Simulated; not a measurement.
Predict a relaxed structure of AlEt2(iBu) (C8H19Al), charge 0, singlet, at PBE-D4/def2-SVP.


```xyz
28

Al    0.076    0.050   -0.528
C     1.724    1.152   -0.421
C     2.938    0.700   -1.248
H     1.994    1.183    0.663
H     1.459    2.210   -0.651
H     3.844    1.316   -1.060
H     3.216   -0.354   -1.036
H     2.737    0.756   -2.339
C     0.179   -1.765   -1.332
C     0.422   -1.784   -2.855
H    -0.746   -2.333   -1.088
H     1.006   -2.315   -0.824
H     0.503   -2.815   -3.263
H    -0.399   -1.288   -3.416
H     1.361   -1.259   -3.133
C    -1.664    0.756    0.149
C    -1.870    0.602    1.674
C    -0.943    1.530    2.470
C    -1.690   -0.857    2.114
H    -2.474    0.211   -0.388
H    -1.777    1.827   -0.135
H    -2.918    0.894    1.925
H     0.126    1.274    2.301
H    -1.131    1.457    3.562
H    -1.077    2.590    2.173
H    -0.644   -1.203    1.936
H    -2.359   -1.541    1.552
H    -1.892   -0.995    3.197
```
 This is one stationary point.

The PBE-D4/def2-SVP relaxation behind this (28 atoms in its input) took 39 s of wall time on one NVIDIA H100 GPU, with 2 threads of AMD EPYC 7R13. The host and GPU were shared with other jobs. The program was a development build.
